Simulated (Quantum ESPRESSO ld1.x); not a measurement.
Task: Charge is removed step by step from the 6s level of Pa2+, starting from [Rn] 5f2 6d1. All-electron calculation, scalar-relativistic Kohn-Sham, PW91, spin-unpolarised, spherical densities, point nucleus. Program: ld1.x of Quantum ESPRESSO 7.5. At the starting occupation the eigenvalue is -58.621 eV. Estimate the energy to remove one whole electron from this level, the eigenvalue at the end, and how far E(n) bends from a straight line.

Result: Delta-SCF 64.668 eV; final eigenvalue -70.965 eV; the deviation from the straight line is -1.544 eV at 0.5 electron removed, the largest on the grid computed. Slater's transition state (half an electron removed) gives 64.671 eV. Integrating minus the eigenvalue over the occupation (Janak's theorem) gives 64.712 eV. In this scalar-relativistic scheme the density is built from large components alone, so the theorem holds only approximately. The mean slope of the eigenvalue, de/dn, is 12.3 eV per electron.

Cost: 11 timed runs behind this took 1.2 to 1.7 s of wall time each (median 1.3 s), on one thread of Intel Xeon at 2.6 GHz. The hosts were shared, so the times are rough.
